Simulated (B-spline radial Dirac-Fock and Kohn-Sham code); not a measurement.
**Form factor and incoherent scattering function of Np⁸⁶⁺**

System: the Np⁸⁶⁺ ion, [He] 2s2 2p3.

Calculated with a radial finite-basis atomic code, using configuration-average Dirac-Fock orbitals. f₀ is the Fourier transform of the spherical electron density, S the Waller-Hartree incoherent function, and s = sin θ/λ. The electron scattering factor follows from the Mott-Bethe formula f_e = 0.023934 Å⁻¹·(Z − f₀)/s².

```tsv
s (Å⁻¹)	f₀	S	f_e (Å)
0	7.000	0.000	–
0.05	7.000	0.000	823.333
0.1	6.999	0.002	205.835
0.15	6.997	0.004	91.484
0.2	6.995	0.007	51.461
0.25	6.992	0.011	32.936
0.3	6.989	0.015	22.873
0.35	6.985	0.021	16.806
0.4	6.980	0.027	12.867
0.45	6.975	0.034	10.168
0.5	6.969	0.042	8.236
0.6	6.955	0.061	5.721
0.7	6.939	0.083	4.204
0.8	6.921	0.108	3.219
0.9	6.900	0.136	2.544
1	6.877	0.167	2.061
1.1	6.852	0.202	1.704
1.2	6.824	0.239	1.432
1.4	6.762	0.322	1.053
1.6	6.692	0.416	0.807
1.8	6.614	0.520	0.638
2	6.528	0.633	0.517
2.5	6.283	0.950	0.332
3	6.003	1.303	0.231
3.5	5.697	1.678	0.171
4	5.373	2.060	0.131
5	4.709	2.803	0.085
6	4.070	3.463	0.059
```

f₀ starts at the number of electrons, 7. The sum of ⟨r²⟩ over the electrons is 0.01690 bohr². For an ion f_e diverges as s goes to zero, because of the net charge.
